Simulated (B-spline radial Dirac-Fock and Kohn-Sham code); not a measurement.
The computed values come from a radial B-spline solver: Dirac-Fock energy differences between relaxed states, corrected for Breit and QED terms. Free atoms and ions in their tabulated ground configurations, energies from the vacuum level.

**Question.** Order these levels by binding energy, lowest first.
A. Hs⁴⁺ 3s
B. Ds⁵⁺ 3d3/2
C. At⁴⁺ 3s
D. Fm⁴⁺ 3s
E. No 3p3/2
F. Pb⁶⁺ 3s

**Answer.** F (3949.1 eV), C (4372.3 eV), E (5715.8 eV), B (6351.4 eV), D (7272.4 eV), A (9347.6 eV).

**Question.** Order these levels by binding energy, lowest first.
A. Th⁷⁺ 4f5/2
B. Ag⁺ 3d3/2
C. Lu²⁺ 4s
D. Tm⁷⁺ 4s
E. Hs⁶⁺ 5d5/2
F. Ba²⁺ 4s

**Answer.** F (285.1 eV), E (304.5 eV), B (389.6 eV), A (435.4 eV), C (539.3 eV), D (593.8 eV).

**Question.** Order these levels by binding energy, lowest first.
A. Ba 2p3/2
B. Np²⁺ 3d5/2
C. Ti⁴⁺ 1s
D. Ce³⁺ 2p3/2
E. Ts 3d3/2
F. Bh³⁺ 3p3/2

**Answer.** B (3681.7 eV), C (5036.5 eV), A (5256.3 eV), D (5759.3 eV), F (6565.3 eV), E (7538.2 eV).

**Question.** Order these levels by binding energy, lowest first.
A. Gd²⁺ 1s
B. Ir⁵⁺ 1s
C. Nd⁺ 1s
D. Yb⁶⁺ 1s
E. Mt⁷⁺ 2p1/2
F. Dy⁵⁺ 1s

**Answer.** E (34812.1 eV), C (43578.6 eV), A (50263.2 eV), F (53865.2 eV), D (61428.9 eV), B (76187.0 eV).
